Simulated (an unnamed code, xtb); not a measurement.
# C3H6I2: which of two isomers lies lower

Structure a is `C[C@H](I)CI`, a singlet and structure b is `ICCCI`, a singlet. Both are isolated molecules in the gas phase, relaxed with r2SCAN-D4/def2-SVP; the shapes shown needn't be the lowest conformers.

a (Å):

```xyz
11

C    -2.1532   -1.3998   -0.2169
C    -0.9945   -0.8414   -1.0118
C     0.2767   -0.5899   -0.2465
I    -0.4262   -2.2966   -2.6004
I     0.0156    1.0478    1.2034
H    -1.8694   -2.3243    0.3092
H    -2.4635   -0.6553    0.5357
H    -3.0150   -1.6143   -0.8633
H    -1.2836    0.0401   -1.6022
H     0.5919   -1.4556    0.3516
H     1.0998   -0.2464   -0.8831
```

b (Å):

```yaml
atoms:
  - { symbol: C, position_ang: [-1.2140, -2.1223, -0.2997] }
  - { symbol: C, position_ang: [-1.4703, -0.6361, -0.4557] }
  - { symbol: C, position_ang: [-0.2317, 0.1435, -0.8596] }
  - { symbol: I, position_ang: [-3.0394, -3.2153, 0.1511] }
  - { symbol: I, position_ang: [1.3418, 0.1350, 0.6588] }
  - { symbol: H, position_ang: [-0.8245, -2.5799, -1.2202] }
  - { symbol: H, position_ang: [-0.5322, -2.3431, 0.5326] }
  - { symbol: H, position_ang: [-1.8986, -0.2207, 0.4713] }
  - { symbol: H, position_ang: [-2.2216, -0.4712, -1.2507] }
  - { symbol: H, position_ang: [0.2491, -0.2608, -1.7615] }
  - { symbol: H, position_ang: [-0.4556, 1.2071, -1.0130] }
```

Energies in hartree; the thermal terms are from r2SCAN-D4/def2-SVP harmonic frequencies (ideal gas, rigid rotor, one conformer each, 298.15 K, 1 atm) and include the zero-point energy:

|  | a | b |
| --- | --- | --- |
| E, CCSD(T)/def2-SVP | −711.058552 | −711.054698 |
| E, MP2/def2-SVP | −710.987559 | −710.982839 |
| E, MP2/def2-TZVPP | −711.988230 | −711.983298 |
| zero-point energy | 0.083385 | 0.083869 |
| H(298 K) − E | 0.091202 | 0.091514 |
| G(298 K) − E | 0.048840 | 0.048729 |

Task: Correct the CCSD(T) difference for the basis set by the MP2 change, then work out ΔE, ΔE₀, ΔH and ΔG for a → b in kJ/mol (1 Eh = 2625.50 kJ/mol) and the equilibrium ratio [b]/[a].

Result: 1. Differences b − a: CCSD(T) +0.003854, MP2 in the small set +0.004720, MP2 in the large set +0.004932 Eh.
2. ΔE = +0.003854 + (+0.004932 − (+0.004720)) = +0.004066 Eh = +10.68 kJ/mol.
3. ΔE₀ = ΔE + ΔZPE = +0.004066 + (+0.000484) Eh = +11.95 kJ/mol.
4. ΔH = ΔE + (+0.000312) Eh = +11.49 kJ/mol.
5. ΔG = ΔE + (−0.000111) Eh = +10.38 kJ/mol, so ΔS = (ΔH − ΔG)/T = +3.7 J/(mol K).
6. kT = 0.9442 mEh, so K = [b]/[a] = exp(−ΔG/kT) = exp(−4.19) ≈ 0.015.

Structure a is favoured at this temperature. An error of 4 kJ/mol in ΔG would change K by a factor of 5. HF/STO-3G gave ΔE the other sign. Mirror images and further conformers aren't counted.

As drawn, both hold the same kinds of bond in the same numbers. Structure a has 1 methyl group, b 0.

Other levels gave ΔE = +6.9 (GFN2-xTB); −3.5 (HF/STO-3G, GFN2-xTB geometries); +12.8 (r2SCAN-D4/def2-SVP//GFN2-xTB); +13.7 (r2SCAN-D4/def2-SVP); +2.7 (HF/def2-SVP); +12.4 (MP2/def2-SVP); +10.1 (CCSD(T)/def2-SVP) kJ/mol. The correlated steps freeze 11 core orbitals; the filled d shell of I is correlated, in a basis made for valence electrons. Atoms past krypton carry core potentials in the def2 sets, without spin–orbit terms. Programs: unnamed code, xtb 6.7.1.

Wall time of the runs with 11 atoms in the input: unnamed code (12 runs), 0.84 s to 2.8 min each. They ran on 2 threads of Arm Neoverse V2. The hosts were shared with other jobs. The unnamed code was a development build.
